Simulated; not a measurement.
Neutral oganesson inside a hard spherical wall (all orbitals vanish at R), configuration held at [Rn] 5f14 6d10 7s2 7p6 and not refilled when levels cross. All-electron calculation, scalar-relativistic Kohn-Sham, PBE, spin-polarised, spherical densities, finite nucleus; Fermi nuclear charge, rms radius 6.14 fm (estimated from 0.836 A^(1/3) + 0.57 fm). Program: a radial shooting solver on a logarithmic mesh with Libxc functionals. Eigenvalues in eV for spin up, with the zero of energy where the potential of the charges vanishes at infinity; a dash marks a level that is unbound or too diffuse for the functional's potential to be trusted. A positive occupied level is held by the wall or, in an anion where self-interaction has pushed it up, behind a barrier. The pressure on the wall is -dE/dV.

R (bohr),E (hartree),kinetic (hartree),e(6p),e(6d),e(7s),e(7p),"e(7d, empty)","e(6f, empty)",pressure (GPa)
free,-54157.1532,75574.454,-111.98,-36.095,-27.767,-7.114,-,-,0
15,-54157.1532,75574.454,-111.98,-36.095,-27.767,-7.114,1.001,2.471,< 0.0001
10,-54157.1530,75574.456,-111.97,-36.083,-27.756,-7.105,1.720,4.587,0.00479
7,-54157.1429,75574.543,-111.58,-35.709,-27.410,-6.794,3.663,7.649,0.688
6,-54157.1111,75574.765,-110.84,-34.983,-26.755,-6.168,5.577,9.500,3.84
4,-54156.3823,75578.590,-103.80,-28.349,-20.920,1.029,20.459,19.549,174
3.5,-54155.4371,75583.112,-98.604,-23.602,-16.493,7.592,32.278,26.247,544
2.5,-54146.1698,75623.964,-71.610,1.725,12.841,53.361,102.90,62.064,8620
2,-54123.0878,75714.611,-34.897,41.930,71.658,140.67,217.88,118.56,48600
1.5,-54027.4468,76046.079,63.811,166.69,281.57,418.67,545.42,284.85,398000

Timing: 10 timed runs behind this needed 0.26 to 0.31 s of wall time each (median 0.29 s), on one thread (processor not recorded).
